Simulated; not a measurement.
The same path of GeH4O (6 atoms, charge 0, multiplicity 1) was run twice with different band settings. Lost on the way: Ge1–H2, Ge1–H3. Made: H2–H3.

Method: RKS PBE-D4/def2-SVP.

Relaxed end points:

```xyz
6
Properties=species:S:1:pos:R:3
Ge 0.261 -0.020 0.226
H 0.329 0.044 1.781
H 1.678 -0.033 -0.389
H -0.567 1.187 -0.307
O -0.455 -1.582 -0.321
H -1.361 -1.686 0.023
```

```xyz
6
Properties=species:S:1:pos:R:3
Ge -0.875 0.110 0.459
H 1.528 0.040 1.286
H 1.706 0.290 0.573
H -0.214 0.988 -0.727
O -0.938 -1.399 -0.558
H -1.323 -2.119 -0.021
```

Common settings: movable images 9; climbing image yes; spring 5.0 eV/Å²; optimiser quadratic models (default); force threshold 0.03 eV/Å; iteration limit 60; end points relaxed.

| run | start path |
| --- | --- |
| 1 | through a guess of the saddle point |
| 2 | straight line |

**Question.** What does each run give, and how far can it be trusted?

**Answer.** Run 1: converged after 17 iterations, highest image 2.187 eV above the first end. A vibrational analysis at the climbing image gives one clearly imaginary mode, 1106i cm⁻¹: a first-order saddle point.
Run 2: converged after 9 iterations, highest image 2.187 eV above the first end. Another band between the same ends (9 images) ends at a top of the same energy, where a vibrational analysis finds 1 clearly imaginary mode.
The orbitals stay closed-shell, which can raise the energy where a bond breaks towards radicals; this wasn't checked here.

Wall-clock times: PBE-D4/def2-SVP relaxation (2 runs, 6 atoms), 5.3 to 6 s each; PBE-D4/def2-SVP vibrational analysis, 14 s; PBE-D4/def2-SVP path search (2 runs, 6 atoms), 51 to 89 s each. They ran on one thread of Intel Xeon 6975P-C (Granite Rapids). Each time covers all that its run computed. The hosts were shared, and the program was a development build.
